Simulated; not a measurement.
CH6OS2Si can be A, `CS[SiH](O)S`, or B, `OCS[SiH2]S`.

Gas-phase electronic energies from the program, PBE0-D4/def2-TZVP geometries. CBS: MP2 limit from def2 TZ/QZ plus the TZ coupled-cluster correction, frozen cores. Functionals use def2-TZVPP. B3LYP here is the variant with VWN-RPA as its local correlation; programs differ in this. Each species was taken in one conformer, which may not be the lowest.

A:

```xyz
11

C    -0.602   -1.222   -1.434
S     0.785   -0.994   -0.280
Si    0.053    0.675    0.800
O     0.059    2.096   -0.018
S     1.321    0.882    2.503
H    -0.682   -0.380   -2.120
H    -0.391   -2.127   -2.003
H    -1.539   -1.354   -0.894
H    -1.376    0.465    1.121
H     0.908    2.402   -0.345
H     1.462   -0.444    2.670
```

B:

Z-matrix (Å, degrees):
```
C
S 1 1.851
O 1 1.381 2 114.3
H 1 1.089 2 104.7 3 -117.9
H 1 1.096 2 107.5 3 126.6
Si 2 2.110 1 98.4 3 -86.0
H 3 0.967 1 108.1 2 67.1
S 6 2.160 2 109.8 1 56.1
H 6 1.486 2 112.8 1 -61.2
H 6 1.481 2 106.7 1 176.9
H 8 1.343 6 94.2 2 -132.5
```

Problem. Which isomer does CCSD(T)/CBS put lower? Give the gap. (An estimate is asked.)

Solution. The calculation gave: A, by 43.8 kcal/mol.

Problem. Give E(B) − E(A) in kcal/mol with B3LYP, HF/def2-TZVPP, ωB97M-V, B2PLYP, B3LYP-D4, CCSD(T)/def2-TZVPP, MP2/def2-TZVPP. (Estimate.)

Solution. The calculation gave: B3LYP 42.5, HF/def2-TZVPP 46.0, ωB97M-V 43.1, B2PLYP 43.7, B3LYP-D4 42.1, CCSD(T)/def2-TZVPP 43.1, MP2/def2-TZVPP 45.0. None reverses the order clearly.

Largest T1 diagnostic: 0.012.

In def2-TZVPP, CCSD(T) changes the Hartree–Fock value by −2.9 kcal/mol (the triples alone add −0.8 kcal/mol) and MP2 changes it by −1.0 kcal/mol. From PBE to PBE0 (25 % exact exchange), in def2-TZVPP and without D4, E(B) − E(A) moves by +1.9 kcal/mol.

Wall times of runs on species here (11 atoms): PBE0-D4/def2-TZVPP single point (2 runs), 3 to 4.1 s each; B3LYP-D4/def2-TZVPP single point (2 runs), 4.6 to 6 s each; wB97M-V/def2-TZVPP single point (2 runs), 9 to 14 s each; PBE0-D4/def2-TZVP relaxation (2 runs), 42 to 51 s each; CCSD(T)/def2-TZVPP single point (2 runs), 1.7 to 3.3 min each. They ran on 4 threads of Arm Neoverse V1 or Intel Xeon Platinum 8488C. The hosts were shared, and the program was a development build.
